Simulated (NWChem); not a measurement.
System: InH$_{3}$O$_{2}$F$_{2}$; SMILES of its parts O.[OH][In]([F])[F]

```xyz
8

In    -0.0059     0.1959     0.1045
F      0.6730    -1.3521     1.1517
F      1.3517     1.4974    -0.4157
O     -1.9591     0.5543     0.1310
H     -2.1519     1.4837    -0.0401
O      0.0448    -1.5938    -1.3264
H     -0.8267    -1.9341    -1.5697
H      0.3575    -2.1380    -0.5725
```
Atoms are numbered in this order, from 1.

Computed with NWChem. Medium grid unless said otherwise, to which SCAN and Minnesota functionals are sensitive. Structure relaxed at the PBE0/def2-SVP level. def2 effective core potentials on In; no spin-orbit coupling. Hybrids' shares of exact exchange are those that their runs print; pure functionals count as 0. The functionals differ in more than this share.

```
row                 share of exact exchange  orbital gap (eV)
------------------  -----------------------  ----------------
PBE/def2-SVP                           0.00              4.14
revPBE/def2-SVP                        0.00              4.19
B3LYP/def2-SVP                         0.20          withheld
MN15/def2-SVP                          0.44              8.42
BHandHLYP/def2-SVP                     0.50              9.47
```

Fit a straight line of the last column on the one before it, predict the withheld value, and compare with the run.


1. Means of the 4 shown rows: x = 0.235, y = 6.555. Slope Σ(x − x̄)(y − ȳ)/Σ(x − x̄)² = 2.278/0.2227 = 10.23; intercept 4.151.
2. The shown rows scatter about the line by 0.156 (root mean square); the largest residual is -0.23, at MN15/def2-SVP.
3. At x = 0.20 (B3LYP/def2-SVP; inside the shown range) the line gives 6.20.
4. The run gives 6.22, +0.02 from the line, 0.1 times the scatter.
